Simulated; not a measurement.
Reaction (ligand exchange at a B–C bond): `BC1=C[SiH2]O1` + `B[SiH2]O` → `BO[SiH2]B` + `C1=C[SiH2]O1`

Calculated with an electronic-structure code (gas phase, PBE0-D4/def2-TZVP geometries, no zero-point term in ΔE). CCSD(T)/CBS adds triple-zeta CCSD(T) − MP2 to the extrapolated MP2 energy (def2 sets, frozen cores). Functionals use def2-TZVPP. HSE06 is defined as in plane-wave codes. One conformer a species, not always the lowest.

```tsv
level	ΔE (eV)
HSE06-D4	-1.22
HF/def2-TZVPP	-1.36
```

Task: What does CCSD(T)/CBS give? (An estimate is asked.)

Result: The calculation gave: -1.24 eV. The listed levels differ from it by 0.02, -0.12 eV.

Task: What do rigid-rotor, harmonic-oscillator terms from PBE0-D4/def2-TZVP frequencies (298.15 K, 1 bar) make of the CCSD(T)/CBS value? (An estimate is asked.)

Result: The calculation gave: ΔZPE = +0.05 eV, ΔH = -1.20 eV, ΔS = -3 J/(mol·K), ΔG = -1.19 eV.

Largest T1 diagnostic among the species: 0.014.

From PBE to PBE0 (25 % exact exchange), in def2-TZVPP and without D4, ΔE moves by −0.04 eV. In def2-TZVPP, CCSD(T) changes the Hartree–Fock value by +0.10 eV (the triples alone add +0.02 eV) and MP2 changes it by +0.10 eV.

CCSD(T)/CBS has its own doubt, a few kJ/mol and more with outer-core shells, so smaller differences from it don't rank the levels.

Wall-clock times of runs on species here (8 to 10 atoms): PBE0-D4/def2-TZVPP single point (4 runs), 1.8 to 3 s each; PBE0-D4/def2-TZVP vibrational analysis (4 runs), 49 s to 2.2 min each. They ran on 2 threads of various AMD EPYC and Arm Neoverse processors. The hosts were shared with other jobs. The program was a development build.
